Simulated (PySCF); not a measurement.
Input of a run (PBE0-D3(BJ)/def2-TZVP geometry optimisation, gas phase (PySCF 2.14.0)), started from GFN2-xTB:
```
{"job": {"xc": "PBE0", "basis": "def2-TZVP", "d3": "d3bj", "grid": 2, "shake": 0.01, "kind": "geom"}, "charge": 0, "multiplicity": 1}
O      3.179890     0.264310    -0.439520
C      2.291170    -0.508970    -0.174150
C      0.844450    -0.197810    -0.073060
C      0.454120     1.112400    -0.288910
C     -0.922710     1.412800    -0.199920
C     -1.814850     0.412190     0.128500
F     -3.109640     0.697390     0.227650
C     -1.384370    -0.891620     0.350270
C     -0.056990    -1.188530     0.275390
H      2.535710    -1.571030     0.032620
H      1.141220     1.864090    -0.523090
H     -1.278950     2.421410    -0.349450
H     -2.158640    -1.641160     0.591680
H      0.272400    -2.200550     0.434240
```

Output (energies in Eh, forces in Eh/bohr):
```
step   0  E = -444.49591253  max force = 0.056374
step   1  E = -444.49802512  max force = 0.010455
step   2  E = -444.49922955  max force = 0.009485
step   3  E = -444.49893239  max force = 0.014910
step   4  E = -444.49988550  max force = 0.006825
step   5  E = -444.50000211  max force = 0.002570
step   6  E = -444.50009341  max force = 0.001591
step   7  E = -444.50009903  max force = 0.002460
step   8  E = -444.50014292  max force = 0.000539
step   9  E = -444.50014223  max force = 0.000805
step  10  E = -444.50014922  max force = 0.000181
optimisation converged
```

Summarise the run.

The energy falls by 2.7 kcal/mol over 11 energy and gradient evaluations, the largest force component goes from 0.0564 to 1.8e-04 Eh/bohr, and the atoms move by 0.020 Å rms after alignment. The bond that changes most is C4–H11 (aromatic CH carbon to aromatic hydrogen), which lengthens by 0.039 Å. Bonds longer at the end by more than 0.005 Å: 6 of 14; shorter: 4. Among the angles that change most is C3–C4–H11, from 122.0° to 118.6°. The energy rose by more than 1e-6 Eh at step 3. The first step brought 50 % of the lowering.

What are the final bond lengths?

O1=C2 1.204 Å, C2–C3 1.471 Å, C3–C4 1.395 Å, C4–C5 1.380 Å, C5–C6 1.386 Å, C6–F7 1.334 Å, C6–C8 1.382 Å, C8–C9 1.384 Å, C3–C9 1.391 Å, C2–H10 1.111 Å, C4–H11 1.084 Å, C5–H12 1.083 Å, C8–H13 1.082 Å, C9–H14 1.085 Å. Numbering counts from 1 in the input's order; the species is `O=Cc1ccc(F)cc1`.

The run used 309 basis functions and 90 SCF cycles in all.

No frequency check. The numbers are those of one conformer.

The values belong to the conformer `[O:1]=[CH:2][c:3]1[cH:4][cH:5][c:6]([F:7])[cH:8][cH:9]1`: O1–C2–C3–C4 0°.

Time and hardware: the PBE0-D3(BJ)/def2-TZVP geometry optimisation behind this (14 atoms in its input) took 4.6 min on 2 threads of Intel Xeon Platinum 8375C, with a peak memory of 1.9 GiB. The host was shared, so the time is rough.
